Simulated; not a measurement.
A set of 12 reactions (redistribution), with CCSD(T)/CBS values in kJ/mol:

```
                                                                                                                                                     reaction      ΔE
`CC1=CC(C(F)(F)F)=[O+][Ti-]([OH])([OH])([OH])[O]1` + `[F][Ti]([F])([F])[SeH]` → `[OH][Ti]([OH])([OH])[SeH]` + `CC1=CC(C(F)(F)F)=[O+][Ti-]([F])([F])([F])[O]1`   -14.0
                                        `CC[O][Zr]([OH])([O]CC)[O]CC` + `[F][Sn]([Cl])([Cl])[Br]` → `CC[O][Zr]([Cl])([O]CC)[O]CC` + `[OH][Sn]([F])([Cl])[Br]`     3.5
                                                                                      `C[O][GeH]([SH])[Cl]` + `S[SiH]1CO1` → `C[O][GeH2][Cl]` + `SS[SiH]1CO1`   105.9
                                                                                  `[OH][Al]([OH])[OH]` + `[F][Mg][Cl]` → `[OH][Al]([OH])[Cl]` + `[OH][Mg][F]`    52.9
                                                                                            `OC(F)[SiH](F)F` + `OCO[SiH2]F` → `OC[SiH](F)F` + `OC(F)O[SiH2]F`   -36.5
                                                                              `C[SiH](O)C=O` + `F[Si](F)(F)[SiH2]Cl` → `O=C[SiH](O)Cl` + `C[SiH2][Si](F)(F)F`   -15.8
                                                                                                  `OP[SiH3]` + `O[CH2][Zn][F]` → `OPO` + `[F][Zn][CH2][SiH3]`  -167.0
                                                                         `[F][GaH][SeH]` + `FC1(F)O[SiH2][SiH2]1` → `[F][Ga]([F])[SeH]` + `FC1O[SiH2][SiH2]1`  -102.0
                                                                                  `Cl[SiH](Cl)Cl` + `F[SiH2][SiH](F)S` → `S[Si](Cl)(Cl)Cl` + `F[SiH2][SiH2]F`    15.7
                                                                                `C[O][V](=[O])([OH])[OH]` + `C[Si]Cl` → `[O]=[V]([OH])([OH])[Cl]` + `CO[Si]C`   -18.3
                                                                                 `C=C[Si](N)(N)Cl` + `N#[C][AlH][Cl]` → `N#C[Si](N)(N)Cl` + `C=[CH][AlH][Cl]`    17.0
                                                                                 `C[SiH]1[NH][AlH]1` + `B[Si](O)(O)F` → `[NH]1[AlH][SiH2]1` + `B[Si](O)(F)OC`   100.0
```

Gas-phase electronic energies from the program, PBE0-D4/def2-TZVP geometries. CCSD(T)/CBS adds triple-zeta CCSD(T) − MP2 to the extrapolated MP2 energy (def2 sets, frozen cores). This one scheme is used for every species. Functionals use def2-TZVPP. B3LYP here is the variant with VWN-RPA as its local correlation; programs differ in this. def2 core potentials past Kr. For Br, Ga, Ge, Mg, Se, Sn, Ti, V, Zr outer-core shells are correlated without core-valence functions, which leaves a few kJ/mol of doubt a bond. Scalar relativity is left out up to krypton. One conformer a species, not always the lowest.

Give the mean, mean absolute and largest difference (level minus CCSD(T)/CBS, kJ/mol) for: PBE-D4, B3LYP-D4, B2PLYP, PBE, r2SCAN, B3LYP, MP2/def2-TZVPP, SCS-MP2/def2-TZVPP, CCSD/def2-TZVPP, CCSD(T)/def2-TZVPP, HF/def2-QZVPP, HF/CBS(def2), MP2/CBS(def2), CCSD/CBS(def2). (An estimate is asked.)

The program gave:
```tsv
level	mean	mean absolute	largest
PBE-D4	2.9	5.8	27.5
B3LYP-D4	1.0	4.3	14.7
B2PLYP	-0.8	2.8	-8.6
PBE	3.0	6.1	27.9
r2SCAN	1.5	3.8	11.5
B3LYP	1.2	4.3	15.2
MP2/def2-TZVPP	-3.3	6.1	-20.7
SCS-MP2/def2-TZVPP	-3.2	4.6	-17.5
CCSD/def2-TZVPP	-0.5	2.1	5.2
CCSD(T)/def2-TZVPP	-0.6	2.2	5.0
HF/def2-QZVPP	-1.8	5.5	-17.7
HF/CBS(def2)	-1.8	5.5	-17.7
MP2/CBS(def2)	-2.7	4.9	-16.1
CCSD/CBS(def2)	0.1	1.0	-3.0
```

The largest T1 diagnostic in the set is 0.032, for `[O]=[V]([OH])([OH])[Cl]` (customary mark 0.02).

CCSD(T)/CBS is a level of theory with its own doubt, and the functionals carry their triple-zeta basis error, so these figures describe this set and don't rank the functionals.

Wall times of runs on species here (3 to 27 atoms): PBE-D4/def2-TZVPP single point (48 runs), 0.5 to 4.1 s each on 2 to 11 threads, plus one NVIDIA H100 GPU for 6 of the runs; PBE0-D4/def2-TZVPP single point (48 runs), 0.5 to 6.5 s each on 2 to 11 threads, plus one NVIDIA H100 GPU for 6 of the runs; CCSD(T)/def2-QZVPP single point (9 runs), 6.5 s to 3.7 min each on 2 to 4 threads, plus one NVIDIA H100 GPU for 7 of the runs; MP2/def2-QZVPP single point (36 runs), 3.7 to 35 s each on 2 to 11 threads, plus one NVIDIA H100 GPU for 6 of the runs; CCSD(T)/def2-TZVPP single point (45 runs), 1.5 s to 5.5 min each on 2 to 11 threads, plus one NVIDIA H100 GPU for 11 of the runs; PBE0-D4/def2-TZVP vibrational analysis (33 runs), 5.5 s to 4.8 min each on 2 to 4 threads, plus one NVIDIA H100 GPU for one of the runs. They ran on various AMD EPYC, Arm Neoverse and Intel Xeon processors (where recorded). Some hosts and some GPUs were shared, and the program was a development build.
